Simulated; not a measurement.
Isolated molecules relaxed with PBE0-D4/def2-TZVP; ΔE leaves out vibrations. CBS: MP2 limit from def2 TZ/QZ plus the TZ coupled-cluster correction, frozen cores. This one scheme is used for every species. Functionals use def2-TZVPP. Each species was taken in one conformer, which may not be the lowest.

Consider the ligand exchange at the Si–N bond: `NCC[SiH2]N` + H–F → `NCC[SiH2]F` + NH₃.

| level | ΔE (kcal/mol) |
| --- | --- |
| PBE-D4 | -20.9 |
| PBE | -21.8 |
| PBE0 | -21.6 |
| HF/def2-TZVPP | -25.3 |
| MP2/def2-TZVPP | -21.1 |
| CCSD/def2-TZVPP | -22.2 |
| HF/CBS(def2) | -25.6 |
| CCSD/CBS(def2) | -21.9 |

(1) What does CCSD(T)/CBS give? (Estimate.)

Largest T1 diagnostic among the species: 0.010.

Answers

(1) The calculation gave: -21.5 kcal/mol. The listed levels differ from it by 0.6, -0.3, -0.1, -3.8, 0.4, -0.7, -4.1, -0.4 kcal/mol.

The D4 term adds +1.5 kcal/mol with B3LYP and +0.8 kcal/mol with PBE0; it sums over pairs of atoms, weighted by their polarisabilities, and B3LYP, whose exchange is more repulsive, gets the larger term. In def2-TZVPP, CCSD(T) changes the Hartree–Fock value by +3.6 kcal/mol (the triples alone add +0.5 kcal/mol) and MP2 changes it by +4.2 kcal/mol.

B3LYP here is the variant with VWN-RPA as its local correlation; programs differ in this.

CCSD(T)/CBS has its own doubt, a few kJ/mol and more with outer-core shells, so smaller differences from it don't rank the levels.

Wall-clock times of runs on species here (2 to 15 atoms): PBE0-D4/def2-TZVPP single point (4 runs), 0.15 to 4 s each; PBE-D4/def2-TZVPP single point (4 runs), 0.2 to 3.4 s each; PBE0-D4/def2-TZVP relaxation (4 runs), 0.76 to 37 s each; CCSD(T)/def2-TZVPP single point (4 runs), 0.25 s to 18 min each. They ran on 2 to 4 threads of various AMD EPYC and Arm Neoverse processors (where recorded). Some hosts were shared, and the program was a development build.
